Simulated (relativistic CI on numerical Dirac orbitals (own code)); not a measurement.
Electric-dipole transitions in Rf V

Computed by Dirac-Coulomb-Breit CI, KLI orbitals optimised for each configuration, a model potential for QED, valence Slater integrals scaled by 0.85, P86 correlation energy added to each configuration (own radial code, finite nucleus).

Configuration list (outside the closed core [Xe] 4f14 5d10 6s2): 5f14 6p6, 5f13 6p6 6d, 5f13 6p6 7s, 5f14 6p5 6d, 5f13 6p6 5g, 5f13 6p6 7p, 5f14 6p5 6f, 5f14 6p5 7s, 5f13 6p6 8s, 5f13 6p6 7d, 5f13 6p6 6f, 5f13 6p6 8p, 5f14 6p5 7p. Double excitations out of closed p, d and f shells are left out; levels of such configurations are missing from the list, as are those of other unlisted configurations, and high levels can miss mixing partners.

```csv
λ vac (nm),Lower,Upper,A (s⁻¹),E lower (eV),E upper (eV)
22.161,5f14 6p6 1S_0 [1],5f14 6p5 6d 1P°_1 [157],2.55e+11,0.0000,55.9468
33.655,5f14 6p6 1S_0 [1],5f14 6p5 6d 1P°_1 [47],1.09e+11,0.0000,36.8398
51.811,5f13 6p6 6d 3P°_2 [2],5f13 6p6 6f 3P_2 [64],7.66e+09,17.5354,41.4654
52.825,5f13 6p6 6d 3H°_5 [3],5f13 6p6 6f 3H_5 [71],3.40e+09,18.2078,41.6785
53.165,5f13 6p6 6d 3H°_4 [12],5f13 6p6 6f 3I_5 [96],1.36e+10,21.0447,44.3653
53.300,5f13 6p6 6d 3H°_5 [3],5f13 6p6 6f 1I_6 [65],1.40e+10,18.2078,41.4694
53.810,5f13 6p6 6d 3D°_3 [4],5f13 6p6 6f 3F_4 [69],5.26e+09,18.6176,41.6585
54.083,5f13 6p6 6d 3D°_3 [4],5f13 6p6 6f 3D_3 [67],5.60e+09,18.6176,41.5422
54.346,5f13 6p6 6d 3G°_4 [5],5f13 6p6 6f 3H_5 [71],9.24e+09,18.8646,41.6785
54.394,5f13 6p6 6d 3G°_4 [5],5f13 6p6 6f 3F_4 [69],6.22e+09,18.8646,41.6585
54.816,5f13 6p6 6d 3G°_3 [17],5f13 6p6 6f 3H_4 [102],9.61e+09,21.9770,44.5952
55.316,5f13 6p6 6d 3H°_6 [6],5f13 6p6 6f 3H_6 [73],2.91e+09,19.3104,41.7243
55.845,5f14 6p5 6d 3F°_3 [30],5f14 6p5 6f 3G_4 [148],1.16e+10,30.6587,52.8601
55.891,5f13 6p6 6d 3H°_6 [6],5f13 6p6 6f 3I_7 [66],1.43e+10,19.3104,41.4938
56.030,5f13 6p6 6d 1D°_2 [8],5f13 6p6 6f 1D_2 [70],8.16e+09,19.5335,41.6616
56.336,5f13 6p6 6d 3H°_5 [20],5f13 6p6 6f 3I_6 [97],1.41e+10,22.4203,44.4281
56.972,5f13 6p6 6d 3F°_4 [9],5f13 6p6 6f 3G_5 [72],9.17e+09,19.9544,41.7166
57.163,5f13 6p6 6d 3F°_3 [22],5f13 6p6 6f 3G_4 [103],9.33e+09,22.9239,44.6133
57.238,5f13 6p6 6d 3D°_3 [10],5f13 6p6 6f 1G_4 [74],7.62e+09,20.0683,41.7294
57.345,5f14 6p5 6d 3F°_4 [32],5f14 6p5 6f 3G_5 [147],1.40e+10,31.2315,52.8524
57.647,5f13 6p6 6d 3G°_4 [23],5f13 6p6 6f 3H_5 [104],1.12e+10,23.1180,44.6257
57.671,5f13 6p6 6d 3G°_5 [11],5f13 6p6 6f 3H_6 [73],1.10e+10,20.2256,41.7243
57.691,5f13 6p6 6d 3G°_5 [11],5f13 6p6 6f 3G_5 [72],3.85e+09,20.2256,41.7166
60.328,5f14 6p5 6d 3D°_3 [40],5f14 6p5 6f 3F_4 [152],1.01e+10,32.6660,53.2178
98.390,5f13 6p6 6d 3H°_6 [6],5f13 6p6 7p 3G_5 [36],2.11e+09,19.3104,31.9117
102.00,5f13 6p6 7p 3G_3 [33],5f13 6p6 7d 3H°_4 [80],3.91e+09,31.2684,43.4238
102.36,5f13 6p6 7p 3G_4 [27],5f13 6p6 7d 3H°_5 [53],3.96e+09,28.4298,40.5429
103.34,5f13 6p6 6d 3G°_5 [11],5f13 6p6 7p 3F_4 [39],1.37e+09,20.2256,32.2228
111.98,5f13 6p6 7s 3F°_4 [13],5f13 6p6 7p 3F_4 [39],2.33e+09,21.1509,32.2228
113.96,5f13 6p6 7s 1F°_3 [14],5f13 6p6 7p 1F_3 [38],2.65e+09,21.2211,32.1012
114.41,5f13 6p6 6d 3P°_2 [2],5f13 6p6 7p 3D_3 [26],8.29e+08,17.5354,28.3725
115.22,5f13 6p6 7s 3F°_4 [13],5f13 6p6 7p 3G_5 [36],2.49e+09,21.1509,31.9117
115.33,5f13 6p6 7s 3F°_3 [25],5f13 6p6 7p 3G_4 [44],2.58e+09,24.1167,34.8674
115.58,5f13 6p6 7s 1F°_3 [14],5f13 6p6 7p 1D_2 [37],2.34e+09,21.2211,31.9487
121.29,5f13 6p6 6d 3H°_5 [3],5f13 6p6 7p 3G_4 [27],1.28e+09,18.2078,28.4298
136.93,5f13 6p6 7p 3G_5 [36],5f13 6p6 7d 3H°_6 [56],3.01e+09,31.9117,40.9663
137.21,5f13 6p6 7p 3G_4 [44],5f13 6p6 7d 3H°_5 [89],2.99e+09,34.8674,43.9034
138.40,5f13 6p6 7p 3F_4 [39],5f13 6p6 7d 3G°_5 [60],2.02e+09,32.2228,41.1815
160.37,5f13 6p6 6f 3I_5 [96],5f13 6p6 5g 3K°_6 [135],2.95e+09,44.3653,52.0962
160.50,5f13 6p6 6f 1I_6 [65],5f13 6p6 5g 1K°_7 [120],2.94e+09,41.4694,49.1943
161.16,5f13 6p6 6f 3I_7 [66],5f13 6p6 5g 3K°_8 [119],3.02e+09,41.4938,49.1870
161.79,5f13 6p6 6f 3I_6 [97],5f13 6p6 5g 3K°_7 [134],2.99e+09,44.4281,52.0912
164.80,5f13 6p6 6f 3H_6 [73],5f13 6p6 5g 3I°_7 [126],2.44e+09,41.7243,49.2477
164.80,5f13 6p6 6f 3H_5 [104],5f13 6p6 5g 3I°_6 [140],2.48e+09,44.6257,52.1489
278.76,5f13 6p6 8s 3F°_4 [50],5f13 6p6 8p 3G_5 [105],5.98e+08,40.4081,44.8558
```

Terms are leading LS components. Brackets give the number of a level in order of energy, since labels repeat. The list gives strong lines, with weight on those to low levels, without lines whose two gauges differ by over a factor of 2.5, among the lowest 159 of 165 levels, so that lines to higher ones, which can be the strongest, are missing. Levels whose partners in the same complex of configurations lie outside the list can be far off, and so can their lines. Rates are taken at the computed energies, electric ones in the length gauge.

At this charge configurations can still be misplaced by up to about 7 % of their energy. Levels and lines within the n = 5 or 6 shells can be off by up to 10 % or somewhat more, and those that change n by about 2 %, since core polarisation is missing. Levels that differ in their count of f electrons can be misplaced by several ten thousand cm⁻¹, since the correlation energy of f electrons is missing or only estimated; rates across such gaps can be off by orders of magnitude.

LS names give the leading component of a level, which can be under half, so a name can repeat, a term be missing and a line seem to break the LS rules.

Time and hardware: the run behind this took 1.8 s (wall time) on one thread of Arm Neoverse V2. The host was shared with other jobs, which can slow a run.
